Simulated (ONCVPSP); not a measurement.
## Building the ONCV potential for Ba (PBE, scalar-relativistic).

Input for ONCVPSP 4.0.1:

```
# ATOM AND REFERENCE CONFIGURATION
# atsym  z   nc   nv     iexc    psfile
  Ba 56.00    9    3        4      upf
#
#   n    l    f
    1    0    2.00
    2    0    2.00
    2    1    6.00
    3    0    2.00
    3    1    6.00
    3    2   10.00
    4    0    2.00
    4    1    6.00
    4    2   10.00
    5    0    2.00
    5    1    6.00
    6    0    2.00
#
# PSEUDOPOTENTIAL AND OPTIMIZATION
# lmax
    2
#
#   l,   rc,      ep,       ncon, nbas, qcut
    0    3.20    0.00    4    8    3.50
    1    2.90    0.00    3    7    5.30
    2    2.55    0.08    4    7    4.00
#
# LOCAL POTENTIAL
# lloc, lpopt,  rc(5),   dvloc0
    4    4    2.05    0.00
#
# VANDERBILT-KLEINMAN-BYLANDER PROJECTORs
# l, nproj, debl
    0    2    1.50
    1    3    2.90
    2    2    2.10
#
# MODEL CORE CHARGE
# icmod, fcfact, rcfact
    4    0.60    0.00
#
# LOG DERIVATIVE ANALYSIS
# epsh1, epsh2, depsh
   -3.00    5.00    0.02
#
# OUTPUT GRID
# rlmax, drl
    6.00    0.01
#
# TEST CONFIGURATIONS
# ncnf
    4
# nvcnf
#   n    l    f
    3
    5    0    2.00
    5    1    6.00
    6    0    1.00
#
    3
    5    0    2.00
    5    1    6.00
    6    0    0.00
#
    3
    5    0    2.00
    5    1    6.00
    6    0    1.50
#
    4
    5    0    2.00
    5    1    6.00
    6    0    0.00
    6    1    2.00
#
```

Command:

```bash
oncvpsp.x < Ba.dat > Ba.out
```

Resulting log (shortened: citation, most of the input echo, consistency checks and plot data are left out):

```
ONCVPSP  (Optimized Norm-Conservinng Vanderbilt PSeudopotential)
scalar-relativistic version 4.0.1

#   n    l    f        energy (Ha)
    1    0    2.00    -1.3692926E+03
    2    0    2.00    -2.1642985E+02
    2    1    6.00    -1.9406844E+02
    3    0    2.00    -4.5685312E+01
    3    1    6.00    -3.8517490E+01
    3    2   10.00    -2.8110433E+01
    4    0    2.00    -8.9632007E+00
    4    1    6.00    -6.6515333E+00
    4    2   10.00    -3.2957254E+00
    5    0    2.00    -1.2375175E+00
    5    1    6.00    -6.8855370E-01
    6    0    2.00    -1.1870029E-01

Reference configufation results
  iterations    27
  all-electron total energy (Ha)   -8.13556470D+03

Begin loop to  construct optimized pseudo wave functions
and semi-local pseudopoentials for all angular momenta

Calculating optimized projector #   1

 for l=   0

    Fraction of norm inside rc  0.989122
    Optimizing pswf for qcut=   3.49 a_B^-1,  ecut=   6.10 Ha
    Residual kinetic energy error=  2.11D-06 Ha

    Energy error per electron        Cutoff
         Ha          eV             Ha
         0.01000     0.27211        1.83
         0.00100     0.02721        2.46
         0.00010     0.00272        3.11
         0.00001     0.00027        5.15

Calculating optimized projector #   2

 for l=   0

    Fraction of norm inside rc  0.145076
    Optimizing pswf for qcut=   3.49 a_B^-1,  ecut=   6.10 Ha
    Residual kinetic energy error=  1.80D-05 Ha

    Energy error per electron        Cutoff
         Ha          eV             Ha
         0.01000     0.27211        1.41
         0.00100     0.02721        2.46
         0.00010     0.00272        4.91
         0.00001     0.00027        8.09

   Wellstate for l =  1  n =  8
     eigenvalue =   2.2114
     asymptotic potential =   2.7114
     half-point radius =  5.0500

   Wellstate for l =  1  n = 10
     eigenvalue =   5.1114
     asymptotic potential =   5.6114
     half-point radius =  5.0917

Calculating optimized projector #   1

 for l=   1

    Fraction of norm inside rc  0.916798
    Optimizing pswf for qcut=   5.30 a_B^-1,  ecut=  14.04 Ha
    Residual kinetic energy error=  3.70D-08 Ha

    Energy error per electron        Cutoff
         Ha          eV             Ha
         0.01000     0.27211        3.22
         0.00100     0.02721        4.33
         0.00010     0.00272        8.38
         0.00001     0.00027       10.49

Calculating optimized projector #   2

 for l=   1

    Fraction of norm inside rc  0.189246
    Optimizing pswf for qcut=   5.30 a_B^-1,  ecut=  14.04 Ha
    Residual kinetic energy error=  1.90D-06 Ha

    Energy error per electron        Cutoff
         Ha          eV             Ha
         0.01000     0.27211        4.55
         0.00100     0.02721        7.99
         0.00010     0.00272       11.24
         0.00001     0.00027       13.35

Calculating optimized projector #   3

 for l=   1

    Fraction of norm inside rc  0.132380
    Optimizing pswf for qcut=   5.30 a_B^-1,  ecut=  14.04 Ha
    Residual kinetic energy error=  2.84D-05 Ha

    Energy error per electron        Cutoff
         Ha          eV             Ha
         0.01000     0.27211        9.23
         0.00100     0.02721       10.85
         0.00010     0.00272       11.99
         0.00001     0.00027       28.05

WARNING wellstate: moderately localized bound state found for n= 5 l=  2
WARNING scattering state with energy  0.05000000
WARNING will be used for the first projector

   Wellstate for l =  2  n =  6
     eigenvalue =   0.0500
     asymptotic potential =   0.5500
     half-point radius = 23.0621

   Wellstate for l =  2  n =  7
     eigenvalue =   2.1500
     asymptotic potential =   2.6500
     half-point radius =  4.2807

Calculating optimized projector #   1

 for l=   2

    Fraction of norm inside rc  0.069354
    Optimizing pswf for qcut=   4.01 a_B^-1,  ecut=   8.03 Ha
    Residual kinetic energy error=  9.29D-07 Ha

    Energy error per electron        Cutoff
         Ha          eV             Ha
         0.01000     0.27211        2.46
         0.00100     0.02721        4.10
         0.00010     0.00272        5.42
         0.00001     0.00027        6.73

Calculating optimized projector #   2

 for l=   2

    Fraction of norm inside rc  0.181152
    Optimizing pswf for qcut=   4.01 a_B^-1,  ecut=   8.03 Ha
    Residual kinetic energy error=  6.80D-05 Ha

    Energy error per electron        Cutoff
         Ha          eV             Ha
         0.01000     0.27211        5.34
         0.00100     0.02721        6.45
         0.00010     0.00272        7.80
         0.00001     0.00027       20.91

Construct Vanderbilt / Kleinmman-Bylander projectors

B matrix Hermiticity error, ll=   0
   1   2    6.1942E-05

  Orthonormal projector coefficients  1.9586E+00  5.3388E-01

B matrix Hermiticity error, ll=   1
   1   2    1.8670E-04
   1   3    3.3493E-04
   2   3   -1.4514E-04

  Orthonormal projector coefficients  3.0233E+00  9.2982E-01  1.5560E-01

B matrix Hermiticity error, ll=   2
   1   2    4.9277E-05

  Orthonormal projector coefficients  1.2632E+00  3.0458E-01

Model core correction analysis
  based on d2Exc/dn_idn_j

d2excae - all-electron derivatives

   -2.590039D-02   -2.247017D-02   -1.650235D-03
   -2.247010D-02   -2.272151D-02   -2.732857D-03
   -1.649653D-03   -2.731779D-03   -2.468986D-02

d2excps - pseudofunction derivatives with no core correction

   -3.846669D-02   -2.515536D-02   -2.936808D-03
   -2.515611D-02   -2.484635D-02   -3.023422D-03
   -2.937104D-03   -3.022354D-03   -2.482559D-02

rms 2nd derivative error    4.476504E-03

rmatch, rhocmatch    1.2740    2.6823

Coarse scan for minimum error
  matrix elements: rms 2nd-derivative errors (mHa)
  column index : amplitude prefactor to rhocmatch
  row index : scale prefactor to rmatch

         1.500  2.000  2.500  3.000  3.500  4.000  4.500  5.000  5.500  6.000

  1.0    2.660  2.303  2.011  1.766  1.558  1.379  1.222  1.086  0.967  0.863
  1.1    2.302  1.879  1.535  1.252  1.021  0.836  0.698  0.610  0.575  0.587
  1.2    1.946  1.473  1.108  0.846  0.698  0.674  0.745  0.869  1.012  1.161
  1.3    1.612  1.135  0.855  0.801  0.924  1.125  1.346  1.566  1.777  1.977
  1.4    1.336  0.974  0.971  1.198  1.497  1.802  2.093  2.367  2.622  2.860
  1.5    1.178  1.100  1.390  1.783  2.178  2.549  2.892  3.208  3.501  3.772
  1.6    1.205  1.457  1.937  2.432  2.894  3.317  3.703  4.056  4.380  4.678
  1.7    1.416  1.924  2.527  3.096  3.612  4.077  4.496  4.876  5.223  5.542
  1.8    1.745  2.430  3.122  3.748  4.305  4.800  5.243  5.642  6.004  6.334
  1.9    2.130  2.941  3.699  4.366  4.952  5.468  5.927  6.337  6.706  7.040

Nelder-Mead iteration
 converged in  24 steps
amplitude prefactor, scale prefactor
    8.2361    1.0207

Optimized Teter model core charge

d2excps - pseudofunction derivatives with core correction

   -2.614858D-02   -2.186499D-02   -1.812186D-03
   -2.186476D-02   -2.407253D-02   -2.701711D-03
   -1.811629D-03   -2.700628D-03   -2.472515D-02

rms 2nd derivative error    5.451995E-04

Pseudoatom total energy  -26.074704

Diagnostic tests using Vanderbilt-Kleinman-Bylander pseudopotentials
  1 or more projectors used as specified by nproj input data

   l    rcore       rmatch      e in        delta e   norm test  slope test

   0   3.2008458   3.2980304  -1.2375175   0.0000003   1.0000928   1.0000831
   0   3.2008458   3.2980304  -0.1187003   0.0000002   1.0000111   1.0000089

   1   2.9086875   2.9970016  -0.6885537  -0.0000003   1.0000429   1.0000437
   1   2.9086875   2.9970016   2.2114463   0.0000097   1.0001609   1.0001609
   1   2.9086875   2.9970016   5.1114463   0.0001664   1.0001787   1.0001787

   2   2.5500077   2.6274314   0.0500000   0.0000012   1.0000582   1.0000582
   2   2.5500077   2.6274314   2.1500000   0.0000308   1.0001629   1.0001629

 Testing for bound ghosts
   n   l    E NL Schr. Eq   E Basis Diag.   E Cutoff

   1   0       -1.237517       -1.237517     25.95
   2   0       -0.118700       -0.114114     25.95

   2   1       -0.688554       -0.688553     35.96

   3   2       -0.074193       -0.066104     39.65

 Testing for highly-localized positive-energy ghosts
       l    <radius>/rc     E Basis Diag.   E Cutoff

Test configuration 0

   n   l     f        eae           eps        diff
   1   0  2.0000-1369.29264064
   2   0  2.0000 -216.42985192
   2   1  6.0000 -194.06843521
   3   0  2.0000  -45.68531165
   3   1  6.0000  -38.51749017
   3   2 10.0000  -28.11043303
   4   0  2.0000   -8.96320065
   4   1  6.0000   -6.65153335
   4   2 10.0000   -3.29572544
   5   0  2.0000   -1.23751751   -1.23751722    2.93D-07
   5   1  6.0000   -0.68855370   -0.68855403   -3.28D-07
   6   0  2.0000   -0.11870029   -0.11870014    1.51D-07

    Total energies and differences
      AE_ref= -8.13556470D+03  AE_tst= -8.13556470D+03  dif=  0.00D+00
      PS_ref= -2.60747040D+01  PS_tst= -2.60747040D+01  dif=  2.81D-13
      PSP excitation error= -2.81D-13

Test configuration 1

   n   l     f        eae           eps        diff
   1   0  2.0000-1369.50398918
   2   0  2.0000 -216.64096746
   2   1  6.0000 -194.27955283
   3   0  2.0000  -45.89629567
   3   1  6.0000  -38.72847327
   3   2 10.0000  -28.32143240
   4   0  2.0000   -9.17372085
   4   1  6.0000   -6.86197691
   4   2 10.0000   -3.50598332
   5   0  2.0000   -1.44575548   -1.44651909   -7.64D-04
   5   1  6.0000   -0.89524465   -0.89526629   -2.16D-05
   6   0  1.0000   -0.27872394   -0.27875971   -3.58D-05

    Total energies and differences
      AE_ref= -8.13556470D+03  AE_tst= -8.13536764D+03  dif=  1.97D-01
      PS_ref= -2.60747040D+01  PS_tst= -2.58776113D+01  dif=  1.97D-01
      PSP excitation error= -3.39D-05

Test configuration 2

   n   l     f        eae           eps        diff
   1   0  2.0000-1369.75439333
   2   0  2.0000 -216.89093282
   2   1  6.0000 -194.52951872
   3   0  2.0000  -46.14601288
   3   1  6.0000  -38.97818831
   3   2 10.0000  -28.57117975
   4   0  2.0000   -9.42254091
   4   1  6.0000   -7.11064805
   4   2 10.0000   -3.75430092
   5   0  2.0000   -1.68980461   -1.69219066   -2.39D-03
   5   1  6.0000   -1.13581909   -1.13598605   -1.67D-04

    Total energies and differences
      AE_ref= -8.13556470D+03  AE_tst= -8.13500083D+03  dif=  5.64D-01
      PS_ref= -2.60747040D+01  PS_tst= -2.55106630D+01  dif=  5.64D-01
      PSP excitation error= -1.75D-04

Test configuration 3

   n   l     f        eae           eps        diff
   1   0  2.0000-1369.39297433
   2   0  2.0000 -216.53009471
   2   1  6.0000 -194.16867885
   3   0  2.0000  -45.78550340
   3   1  6.0000  -38.61768157
   3   2 10.0000  -28.21063070
   4   0  2.0000   -9.06321213
   4   1  6.0000   -6.75151500
   4   2 10.0000   -3.39563435
   5   0  2.0000   -1.33665232   -1.33694400   -2.92D-04
   5   1  6.0000   -0.78710384   -0.78710648   -2.64D-06
   6   0  1.5000   -0.19627931   -0.19628815   -8.85D-06

    Total energies and differences
      AE_ref= -8.13556470D+03  AE_tst= -8.13548619D+03  dif=  7.85D-02
      PS_ref= -2.60747040D+01  PS_tst= -2.59961856D+01  dif=  7.85D-02
      PSP excitation error= -1.03D-05

Test configuration 4

   n   l     f        eae           eps        diff
   1   0  2.0000-1369.37599976
   2   0  2.0000 -216.51327416
   2   1  6.0000 -194.15177563
   3   0  2.0000  -45.76889175
   3   1  6.0000  -38.60105897
   3   2 10.0000  -28.19401583
   4   0  2.0000   -9.04647605
   4   1  6.0000   -6.73471247
   4   2 10.0000   -3.37869642
   5   0  2.0000   -1.31890956   -1.32033026   -1.42D-03
   5   1  6.0000   -0.76757207   -0.76747199    1.00D-04
   6   1  2.0000   -0.07878411   -0.07880096   -1.69D-05

    Total energies and differences
      AE_ref= -8.13556470D+03  AE_tst= -8.13541251D+03  dif=  1.52D-01
      PS_ref= -2.60747040D+01  PS_tst= -2.59225766D+01  dif=  1.52D-01
      PSP excitation error=  5.70D-05
```

The run took about 12 s on one core of a shared server CPU.
